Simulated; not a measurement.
Species: Ar I. Configuration: [Ar].

Calculated with a radial shooting solver on a logarithmic mesh with Libxc functionals: scalar-relativistic Kohn-Sham, PBEsol, spin-polarised, spherical densities, point nucleus.

Energy parts (hartree):
part                       energy
total                  -528.48401
kinetic                 531.15039
electron-nucleus      -1261.81901
Hartree                 232.23221
exchange-correlation    -30.04760

Orbitals (lengths in bohr, moments of r in powers of bohr; r(max) is where P^2 peaks):
orbital  occ.  eigenvalue (hartree)   r(max)
1s          2             -114.4955  0.05612
2s          2             -10.89437   0.3390
2p          6              -8.43977   0.2809
3s          2              -0.88937    1.175
3p          6              -0.37606    1.291

The highest occupied level is 3p at -10.233 eV. For comparison, the ionisation energy in NIST's Atomic Spectra Database is 15.760 eV (measured). In exact Kohn-Sham theory the highest level is minus the ionisation energy, but local and semilocal functionals leave it too shallow, through self-interaction and a potential that decays too fast; potentials with the right tail come closer.

Time and hardware: the calculation behind this took 0.13 s of wall time on one thread (processor not recorded).
